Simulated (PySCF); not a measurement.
Hf(NMe2)4, SMILES C[N](C)[Hf]([N](C)C)([N](C)C)[N](C)C (GFN2-xTB optimised geometry):

```
37

Hf    -0.531    -0.297     0.000
N     -1.438     1.482     0.000
C     -1.344     2.158    -1.276
C     -0.885     2.310     1.048
H     -1.986     3.053    -1.291
H     -0.314     2.498    -1.500
H     -1.673     1.486    -2.072
H      0.139     2.666     0.811
H     -1.501     3.210     1.206
H     -0.857     1.745     1.986
N     -1.076    -1.186    -1.702
C     -2.490    -1.486    -1.664
C     -0.316    -2.386    -1.975
H     -2.857    -1.783    -2.660
H     -2.727    -2.325    -0.978
H     -3.045    -0.597    -1.346
H     -0.559    -3.210    -1.276
H     -0.525    -2.758    -2.991
H      0.753    -2.168    -1.903
N     -1.076    -1.186     1.702
C     -0.700    -2.582     1.663
C     -2.490    -1.055     1.974
H     -0.799    -3.045     2.659
H     -1.340    -3.174     0.976
H      0.344    -2.673     1.346
H     -3.114    -1.645     1.274
H     -2.727    -1.411     2.989
H     -2.781    -0.004     1.903
N      1.465    -0.297     0.000
C      2.024     0.095     1.275
C      1.952     0.572    -1.049
H      3.114    -0.071     1.291
H      1.861     1.168     1.499
H      1.575    -0.503     2.072
H      1.804     1.646    -0.812
H      3.033     0.432    -1.207
H      1.436     0.339    -1.987
```

Calculation: PySCF with PBE0/def2-SVP, def2 effective core potentials past Kr.

**Question.** What are the frontier orbital energies and the dipole moment?

**Answer.** HOMO-2 -6.24 eV, HOMO-1 -6.24 eV, HOMO -5.76 eV, LUMO 0.35 eV, LUMO+1 0.43 eV; dipole moment 0.00 D.

On the same geometry PBE/def2-SVP, def2 effective core potentials past Kr (PySCF 2.14.0) gives HOMO-2 -4.93 eV, HOMO-1 -4.93 eV, HOMO -4.49 eV, LUMO -0.58 eV, LUMO+1 -0.49 eV; dipole moment 0.00 D.
